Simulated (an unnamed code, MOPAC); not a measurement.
Reaction (SMILES): COB(O)O [methoxyboronic acid] -> [CH2]OB(O)O + H atom (the C-H bond breaks)

Wanted: bond dissociation energy (enthalpy at 298 K), in kcal/mol. Set-up: non-relativistic; UHF or UKS for open shells; no dispersion term unless named; no spin-orbit coupling; frozen cores in correlated levels; six Cartesian d functions in 6-31G* and its kin unless marked 5d. Basis-set limits of correlation are two-point, X^-3; Hartree-Fock from the larger set. First-principles rows: single points at B3LYP-D3(BJ) geometries (unnamed code), with unscaled harmonic terms from B3LYP/6-31G* (unnamed code) at its own minima. Semi-empirical rows: MOPAC heats of formation at their own minima for 298 K.

```tsv
species	coefficient	E at HF/6-31G* (unnamed code), Eh	E at B3LYP/def2-TZVPD (unnamed code), Eh	H(298 K) - E, kcal/mol	heat of formation at AM1 (MOPAC), kcal/mol
COB(O)O	-1	-290.20373	-291.92738	52.84	-239.94
[CH2]OB(O)O	+1	-289.56513	-291.25574	43.47	-201.10
H atom	+1	-0.49823	-0.50215	1.48	52.10
```

Coupled cluster (unnamed code) is a level with limits of its own, used here on species with T1 under 0.025 (0.045 for open shells) and stable references: CCSD(T)/CBS(cc-pVTZ,cc-pVQZ). Value to compare with, CCSD(T)/CBS(cc-pVTZ,cc-pVQZ) (unnamed code): 102.1 kcal/mol. 1 Eh = 627.5095 kcal/mol.

Problem. Work the quantity out at each level, and compare with CCSD(T)/CBS(cc-pVTZ,cc-pVQZ) (unnamed code).

Solution. 
- HF/6-31G*: the sum of coefficient times E is 0.14037 Eh, or 88.08 kcal/mol; the thermal terms add -7.89. Result: 80.2 kcal/mol. Its difference against CCSD(T)/CBS(cc-pVTZ,cc-pVQZ) (unnamed code) is -21.9 kcal/mol.
- B3LYP/def2-TZVPD: the sum of coefficient times E is 0.16949 Eh, or 106.36 kcal/mol; the thermal terms add -7.89. Result: 98.5 kcal/mol. Its difference against CCSD(T)/CBS(cc-pVTZ,cc-pVQZ) (unnamed code) is -3.6 kcal/mol.
- AM1: the sum of coefficient times heat of formation is 90.94 kcal/mol; it needs no thermal term. Its difference against CCSD(T)/CBS(cc-pVTZ,cc-pVQZ) (unnamed code) is -11.2 kcal/mol.
